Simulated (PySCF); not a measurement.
F$_{4}$S, charge +1, doublet, geometry from GFN2-xTB (a state made from the parent by changing its charge; the spin is typed, not shown lowest).

The PySCF input:
```python
from pyscf import gto, scf, dft, solvent

mol = gto.Mole()
mol.atom = '''
    F    -0.163976    1.404868   -0.234670
    S    -0.170596   -0.136410    0.169863
    F    -1.305346   -0.571063   -0.972058
    F     0.701655    0.088347    1.573154
    F     1.070949   -0.679645   -0.668404
'''
mol.basis = 'cc-pvdz'
mol.charge = 1
mol.spin = 1
mol.verbose = 4
mol.build()

mf = dft.UKS(mol)
mf.xc = 'm062x'
mf = mf.PCM()
mf.with_solvent.method = 'COSMO'
mf.with_solvent.eps = 2.3741
mf.kernel()
mf.analyze()
```

Problem. What is the computed <S^2> (M062X/cc-pVDZ, COSMO(toluene) (PySCF))?

Solution. 0.762

Problem. Estimate the total energy that M062X/cc-pVDZ, COSMO(toluene) returns for this input.

Solution. -796.9292 Eh

These values belong to the state on which the SCF converged, which isn't shown to be the lowest.
